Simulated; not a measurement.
Question: Charge is removed step by step from the 5s1/2 level of the tellurium ion Te2+, starting from [Kr] 4d10 5s2 5p2. Method: Dirac Kohn-Sham, LDA (Slater exchange, Perdew-Wang correlation), spin-unpolarised, spherical densities, point nucleus; open shells fill j = l - 1/2 first; computed with a radial shooting solver on a logarithmic mesh with Libxc functionals. At the starting occupation the eigenvalue is -32.810 eV. Estimate the energy to remove one whole electron from this level, the eigenvalue at the end, and how far E(n) bends from a straight line.

Answer: Delta-SCF 38.188 eV; final eigenvalue -43.666 eV; the deviation from the straight line is -1.357 eV at 0.5 electron removed, the largest on the grid computed. Slater's transition state (half an electron removed) gives 38.162 eV. Integrating minus the eigenvalue over the occupation (Janak's theorem) gives 38.188 eV. The mean slope of the eigenvalue, de/dn, is 10.9 eV per electron.

Cost: 5 timed runs behind this took 0.12 to 0.13 s of wall time each (median 0.12 s), on one thread (processor not recorded).
